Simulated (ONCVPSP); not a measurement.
LDA (Perdew-Zunger) ONCV dataset for polonium (Po), scalar-relativistic all-electron reference.

ONCVPSP 4.0.1 input, shortened (lines: element, Z, core and valence counts, functional; n l f; lmax; l rc ep ncon nbas qcut; lloc lpopt rc5 dvloc0; l nproj debl; icmod fcfact rcfact), LDA (Perdew-Zunger), scalar-relativistic:

```
  Po 84.00   13    2        3      upf
    1    0    2.00
    2    0    2.00
    2    1    6.00
    3    0    2.00
    3    1    6.00
    3    2   10.00
    4    0    2.00
    4    1    6.00
    4    2   10.00
    4    3   14.00
    5    0    2.00
    5    1    6.00
    5    2   10.00
    6    0    2.00
    6    1    4.00
    2
    0    1.75    0.00    3    6    4.70
    1    1.95    0.00    4    7    5.00
    2    1.95    0.46    4    8    5.40
    0    5    1.75    0.00
    0    0    1.60
    1    2    2.00
    2    2    1.90
    0    0.00    0.00
```

All-electron outer shells of the reference configuration (LDA (Perdew-Zunger), scalar-relativistic, ld1.x):

```json
{"shell": "5p", "level (eV)": "-106.27", "outermost node (bohr)": "0.47", "outermost maximum (bohr)": "0.83"}
{"shell": "5d", "level (eV)": "-33.33", "outermost node (bohr)": "0.50", "outermost maximum (bohr)": "0.99"}
{"shell": "6s", "level (eV)": "-17.20", "outermost node (bohr)": "0.96", "outermost maximum (bohr)": "1.79"}
{"shell": "6p", "level (eV)": "-5.82", "outermost node (bohr)": "1.11", "outermost maximum (bohr)": "2.30"}
```

Q: Does the generator finish with these settings?

A: No. ONCVPSP 4.0.1 stopped with "ERROR pspot: first pseudo wave function has node, program will stop": the optimised pseudo-wave of the first projector has a node, so the radial equation cannot be inverted for a potential. It happened in the s channel.

Time and hardware: the ONCVPSP run behind this lasted 0.18 s of wall time on one thread (processor not recorded).
